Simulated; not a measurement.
Geometry optimisation, DFT PBE, scalar-relativistic, plane waves, PAW.

input.yaml

```yaml
crystal:
  lattice:
    - [7.5, 0.0, 0.0]
    - [-3.75, 6.495191, 0.0]
    - [0.0, 0.0, 15.9]
  atoms:
    - { symbol: Pt, position: [0.0, 0.0, 0.1540881] }
    - { symbol: Se, position: [0.3333333, 0.1666667, 0.245283] }
    - { symbol: Se, position: [0.1666667, 0.3333333, 0.0628931] }
    - { symbol: Pt, position: [0.0, 0.5, 0.1540881] }
    - { symbol: Se, position: [0.3333333, 0.6666667, 0.245283] }
    - { symbol: Se, position: [0.1666667, 0.8333333, 0.0628931] }
    - { symbol: Pt, position: [0.5, 0.0, 0.1540881] }
    - { symbol: Se, position: [0.8333333, 0.1666667, 0.245283] }
    - { symbol: Se, position: [0.6666667, 0.3333333, 0.0628931] }
    - { symbol: Pt, position: [0.5, 0.5, 0.1540881] }
    - { symbol: Se, position: [0.8333333, 0.6666667, 0.245283] }
    - { symbol: Se, position: [0.6666667, 0.8333333, 0.0628931] }
    - { symbol: Se, position: [0.6472647, 0.3114758, 0.3314465] }
basis:
  ecutwfc: 420.0
kpoints:
  mp_grid: { grid: [2, 2, 1] }
hamiltonian:
  xc: pbe
scf:
  occupations: { method: gaussian, width: 0.02 }
  lower_state_search: "off"
relax:
  f_tol: 0.03
  max_steps: 60
  adjacent_minimum: "off"
```

Launched with:

```bash
$ dft run input.yaml --threads 4 --pin off --max-ram 10240MiB --backend cpu --events-out ev --progress --plain --runs-dir out
```

**Question.** Where does it end, and by what steps?

**Answer.** The run converged. Limits of this set-up: coarse k mesh, slab without dipole correction, a typed lattice constant that wasn't relaxed here. After 13 steps the energy has fallen by 1.717 eV; Se13 moved furthest, 1.97 Å. Parted: Se8–Se13 (2.55 → 4.31 Å), Se11–Se13 (2.68 → 4.31 Å).

```json
{"step": "0", "energy less start (eV)": "0.0000", "largest force component (eV/Å)": "1.466", "accepted": "yes"}
{"step": "1", "energy less start (eV)": "-0.9583", "largest force component (eV/Å)": "0.958", "accepted": "yes"}
{"step": "2", "energy less start (eV)": "-1.1757", "largest force component (eV/Å)": "0.585", "accepted": "yes"}
{"step": "3", "energy less start (eV)": "-1.3548", "largest force component (eV/Å)": "0.682", "accepted": "yes"}
{"step": "4", "energy less start (eV)": "-1.4818", "largest force component (eV/Å)": "0.392", "accepted": "yes"}
{"step": "5", "energy less start (eV)": "-1.5354", "largest force component (eV/Å)": "0.284", "accepted": "yes"}
{"step": "6", "energy less start (eV)": "-1.5963", "largest force component (eV/Å)": "0.240", "accepted": "yes"}
{"step": "7", "energy less start (eV)": "-1.6424", "largest force component (eV/Å)": "0.165", "accepted": "yes"}
{"step": "8", "energy less start (eV)": "-1.6717", "largest force component (eV/Å)": "0.133", "accepted": "yes"}
{"step": "9", "energy less start (eV)": "-1.6941", "largest force component (eV/Å)": "0.117", "accepted": "yes"}
{"step": "10", "energy less start (eV)": "-1.7098", "largest force component (eV/Å)": "0.063", "accepted": "yes"}
{"step": "11", "energy less start (eV)": "-1.7161", "largest force component (eV/Å)": "0.120", "accepted": "yes"}
{"step": "12", "energy less start (eV)": "-1.7092", "largest force component (eV/Å)": "0.239", "accepted": "no"}
{"step": "13", "energy less start (eV)": "-1.7173", "largest force component (eV/Å)": "0.006", "accepted": "yes"}
```

```xyz
13
Lattice="7.5000 0.0000 0.0000 -3.7500 6.4952 0.0000 0.0000 0.0000 15.9000" Properties=species:S:1:pos:R:3
Pt 0.121 0.062 2.398
Se 2.014 1.155 3.629
Se 0.125 2.244 1.095
Pt -1.737 3.319 2.435
Se 0.149 4.408 3.729
Se -1.737 5.468 1.095
Pt 3.906 0.062 2.397
Se 5.763 1.142 3.730
Se 3.902 2.245 1.094
Pt 2.014 3.340 2.396
Se 3.878 4.407 3.730
Se 2.014 5.485 1.068
Se 2.026 1.162 5.874
```

Whether the end is a true minimum wasn't checked by a vibrational analysis.

Run time: 57 s on 4 threads of Arm Neoverse V2, with other jobs on the host, peak memory 1.9 GiB.
